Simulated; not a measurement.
Correlation energies from several functionals, in hartree. Species: Rf3+ [Rn] 5f14 7s1; Zn2+ [Ar] 3d10. Method: non-relativistic Kohn-Sham, r2SCAN, spin-polarised, spherical densities, point nucleus; meta-GGA in the generalised Kohn-Sham scheme; computed with a radial shooting solver on a logarithmic mesh with Libxc functionals. Every spin shell is full or empty, so the densities are truly spherical. Functionals are evaluated on that one density, not self-consistently.

functional	Rf3+	Zn2+
PW92	-11.073	-2.5745
VWN5	-11.116	-2.5869
Wigner	-5.4867	-1.5016
Chachiyo	-10.965	-2.5358
PBE	-6.6681	-1.3621
LYP	-5.6723	-1.3729
P86	-7.4581	-1.5402
PW91	-7.1336	-1.4793
AM05	-10.497	-2.3738
OP (B88)	-5.5966	-1.3354
TPSS	-6.6631	-1.3651
revTPSS	-6.7071	-1.3849
SCAN	-6.7297	-1.3650
r2SCAN	-6.7304	-1.3718
B95	-8.3677	-1.6326

Of two timed runs behind this, the shorter took 0.16 s of wall time and the longer 0.32 s, on one thread of Arm Neoverse V2. The hosts were shared with other jobs, which can slow a run.
